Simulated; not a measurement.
Compare A (`[SiH3]/C=C/[SiH2]Cl`) with its isomer B (`C=C[SiH]([SiH3])Cl`).

Program: an electronic-structure code. Geometries: PBE0-D4/def2-TZVP. ΔE: electronic, gas phase. CCSD(T)/CBS adds triple-zeta CCSD(T) − MP2 to the extrapolated MP2 energy (def2 sets, frozen cores). Functionals use def2-TZVPP. B3LYP here is the variant with VWN-RPA as its local correlation; programs differ in this. One conformer a species, not always the lowest.

A:

```xyz
12

Si   -1.5260   -1.3264   -1.1446
C    -0.6201   -0.2666    0.0965
C     0.6253    0.1872   -0.0830
Si    1.4920    1.2208    1.1877
Cl    1.9869    3.0540    0.3892
H    -1.9048   -2.6280   -0.5319
H    -0.6371   -1.5611   -2.3117
H    -2.7730   -0.6484   -1.5888
H    -1.1385    0.0002    1.0193
H     1.1525   -0.0663   -1.0033
H     2.7609    0.5958    1.6329
H     0.5820    1.4389    2.3376
```

B:

Z-matrix (Å, degrees):
```
Si
C 1 1.852
Cl 1 2.071 2 109.7
Si 1 2.340 2 112.4 3 -118.6
H 1 1.487 2 108.3 3 117.3
C 2 1.331 1 122.0 3 -122.8
H 2 1.088 1 119.1 3 59.2
H 4 1.487 1 110.2 2 176.6
H 4 1.487 1 109.4 2 56.6
H 4 1.488 1 110.0 2 -63.0
H 6 1.087 2 121.7 1 2.3
H 6 1.086 2 122.2 1 -177.8
```

(1) Which is lower in electronic energy at CCSD(T)/CBS, and by how much? (An estimate is asked.)

(2) Give E(B) − E(A) in kcal/mol with LDA (SPW92), ωB97M-V, CCSD(T)/def2-TZVPP, B3LYP-D4, B3LYP, HF/def2-TZVPP, CCSD/def2-TZVPP. (Best estimate.)

(3) Does the order hold for the free energy at 298.15 K (harmonic terms from PBE0-D4)? (Best estimate.)

Largest T1 diagnostic: 0.012.

Results:

(1) The calculation gave: B, by 0.4 kcal/mol. So small a gap doesn't settle the order.

(2) The calculation gave: LDA (SPW92) -2.5, ωB97M-V 0.3, CCSD(T)/def2-TZVPP -0.2, B3LYP-D4 -1.0, B3LYP -0.4, HF/def2-TZVPP 1.7, CCSD/def2-TZVPP 0.0. The order is the other way round with ωB97M-V, HF/def2-TZVPP.

(3) The calculation gave: No: G(B) − G(A) = +0.5 kcal/mol, for one conformer each. Modes under 60 cm⁻¹, often nearly free rotors, make the harmonic entropy too high.

From BLYP to BHLYP (50 % exact exchange), in def2-TZVPP and without D4, E(B) − E(A) moves by +1.3 kcal/mol. Leaving LDA and LC-ωPBE aside and taking each functional with its dispersion term where it has one, the values, not all of them listed here, spread over 3.6 kcal/mol, from PBE-D4 to ωB97M-V.

Wall times of runs on species here (12 atoms): PBE-D4/def2-TZVPP single point (2 runs), 2.2 to 2.5 s each; PBE0-D4/def2-TZVPP single point (2 runs), 2.8 to 3.4 s each; B3LYP-D4/def2-TZVPP single point (2 runs), 4.4 to 5.5 s each; wB97M-V/def2-TZVPP single point (2 runs), 10 to 12 s each; PBE0-D4/def2-TZVP relaxation (2 runs), 27 to 29 s each; PBE0-D4/def2-TZVP vibrational analysis (2 runs), 2.4 to 2.6 min each. They ran on 4 threads of Arm Neoverse V2 or Intel Xeon Platinum 8581C. The hosts were shared, and the program was a development build.
